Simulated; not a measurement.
A set of 12 reactions (atomization), with CCSD(T)/CBS values in kJ/mol:

| reaction | ΔE |
| --- | --- |
| `C[O][Ga]([OH])[OH]` → C• + Ga• + 5 H• + 3 O• | 3690.7 |
| `CC(=O)OC1=CC(=O)OC1=O` → 6 C• + 4 H• + 5 O• | 7333.7 |
| `C[O][Sn]([CH3])([F])[Si](C)(C)C` → 5 C• + F• + 15 H• + O• + Si• + Sn• | 8995.3 |
| `C[CH](C)[Ga]([OH])[SH]` → 3 C• + Ga• + 9 H• + O• + S• | 5516.2 |
| `[NH2][GeH2][SiH2]F` → F• + Ge• + 6 H• + N• + Si• | 3143.8 |
| `CC(Br)Br` → 2 Br• + 2 C• + 4 H• | 2714.7 |
| `[SiH3]BCBr` → B• + Br• + C• + 6 H• + Si• | 3209.4 |
| `CN1CCCC1=O` → 5 C• + 9 H• + N• + O• | 6750.5 |
| `O[C](F)(F)[AlH2]` → Al• + C• + 2 F• + 3 H• + O• | 2704.4 |
| `C[CH2][GeH2][SiH3]` → 2 C• + Ge• + 10 H• + Si• | 4635.2 |
| `C=C[Te][SiH2]C` → 3 C• + 8 H• + Si• + Te• | 4679.1 |
| `C[CH2][In]([F])[SH]` → 2 C• + F• + 6 H• + In• + S• | 3804.3 |

Gas-phase electronic energies from the program, PBE0-D4/def2-TZVP geometries. CCSD(T)/CBS is the MP2 limit (def2-TZVPP, def2-QZVPP) plus CCSD(T) − MP2 in def2-TZVPP, frozen cores. This one scheme is used for every species, atoms too. Functionals use def2-TZVPP. B3LYP here is the variant with VWN-RPA as its local correlation; programs differ in this. Open shells (•) are unrestricted, without spin–orbit coupling. Spin–orbit coupling would lower the free atoms: a little for Al, B, C, F, O, S, Si; clearly for Br, Ga, Ge; strongly for In, Sn, Te. Elements past krypton have def2 core potentials. For Br, Ga, Ge, In, Sn, Te outer-core shells are correlated without core-valence functions, so the limit isn't a true one: a few kJ/mol of doubt a bond, and 10 to 20 or more in all where bonds break to atoms. Scalar relativity is left out up to krypton. Each species was taken in one conformer, which may not be the lowest. Close contacts that the SMILES don't draw, and that count in the energies: Br···B 2.29 Å in `[SiH3]BCBr`.

Problem. Give the mean, mean absolute and largest difference (level minus CCSD(T)/CBS, kJ/mol) for: PBE0-D4, B3LYP-D4, ωB97M-V, B2PLYP, PBE, r2SCAN, PBE0, MP2/def2-TZVPP, SCS-MP2/def2-TZVPP, CCSD/def2-TZVPP, HF/def2-QZVPP, MP2/def2-QZVPP, SCS-MP2/def2-QZVPP, CCSD/CBS(def2). (Estimate.)

Solution. The program gave:
```
             level     mean  mean absolute  largest
           PBE0-D4      0.3           40.0    129.0
          B3LYP-D4    -20.9           27.4    -61.6
           ωB97M-V     -3.4           21.9     57.8
            B2PLYP    -65.2           65.2   -139.9
               PBE     63.4           75.7    391.0
            r2SCAN      1.3           24.1    100.6
              PBE0    -24.2           50.5     94.5
    MP2/def2-TZVPP    -40.7           62.6   -139.4
SCS-MP2/def2-TZVPP    -73.1           73.1   -171.7
   CCSD/def2-TZVPP   -198.3          198.3   -399.7
     HF/def2-QZVPP  -1326.6         1326.6  -2380.2
    MP2/def2-QZVPP     31.4           49.7    236.5
SCS-MP2/def2-QZVPP      7.8           21.8     89.0
    CCSD/CBS(def2)    -76.1           76.1   -189.9
```

The largest T1 diagnostic in the set is 0.018, for Al• (customary mark 0.045).

CCSD(T)/CBS is a level of theory with its own doubt, and the functionals carry their triple-zeta basis error, so these figures describe this set and don't rank the functionals.

Wall-clock times of runs on species here (8 to 24 atoms): PBE0-D4/def2-TZVPP single point (12 runs), 1.8 to 9.5 s each on 2 to 6 threads, plus one NVIDIA H100 GPU for 6 of the runs; B3LYP-D4/def2-TZVPP single point (12 runs), 2.4 to 11 s each on 2 to 6 threads, plus one NVIDIA H100 GPU for 6 of the runs; wB97M-V/def2-TZVPP single point (12 runs), 4.6 to 25 s each on 2 to 6 threads, plus one NVIDIA H100 GPU for 6 of the runs; MP2/def2-QZVPP single point (12 runs), 4.6 to 47 s each on 2 to 6 threads, plus one NVIDIA H100 GPU for 7 of the runs; CCSD(T)/def2-TZVPP single point (12 runs), 3.6 s to 9.9 min each on 2 to 6 threads, plus one NVIDIA H100 GPU for 7 of the runs; PBE0-D4/def2-TZVP vibrational analysis (7 runs), 1.9 to 6.2 min each on 2 to 4 threads, plus one NVIDIA H100 GPU for 3 of the runs. They ran on various AMD EPYC and Arm Neoverse processors (where recorded). Some hosts and some GPUs were shared, and the program was a development build.
